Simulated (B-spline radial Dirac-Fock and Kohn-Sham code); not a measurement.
## Internal conversion coefficients of Th at 27.7 keV

Z = 90 (thorium), transition energy 27.7 keV. Model: a Dirac-Hartree-Slater potential of the neutral atom with a Latter tail (no hole, which puts coefficients of high multipoles low close above an edge), finite nucleus with surface currents. Program: a B-spline atomic structure program. The K shell is not open to conversion at this energy. Subshells that would emit electrons below 1 keV are left out.

```csv
subshell,electron energy (keV),E1,M1,M2,M3,M5
L1,7.23,0.552,112,9050,197000,1.36e+07
L2,8.01,0.918,13.1,428,5940,423000
L3,11.40,1.18,0.808,5030,1.78e+06,2.79e+09
M1,22.52,0.147,26.8,2570,98300,6.57e+07
M2,22.87,0.169,3.43,162,5020,3.19e+06
M3,23.65,0.231,0.209,1460,592000,2.74e+09
M4,24.21,0.0618,0.0276,26.7,7000,3.91e+07
M5,24.37,0.0751,0.0145,1.34,14300,2.13e+09
N1,26.37,0.0409,7.28,728,30900,2.87e+07
N2,26.53,0.0428,0.924,47.1,1660,1.47e+06
N3,26.73,0.0581,0.0555,399,166000,9.41e+08
N4,26.99,0.0160,0.00782,8.10,2220,1.49e+07
N5,27.02,0.0193,0.00404,0.394,4410,7.22e+08
N6,27.36,0.000847,0.000156,0.0106,13.1,1.61e+06
N7,27.37,0.00102,0.000123,0.00421,0.525,1.17e+07
total,,3.56,168,20300,2.96e+06,9.93e+09
```

**Question.** For a pure E1 transition, what fraction of decays emits a photon?

**Answer.** 1/(1 + α) = 0.219 with the total α = 3.56; the total includes the outer subshells that are not listed.

Values without a named source are computed, but for edge energies of neutral atoms, which are taken from tables.
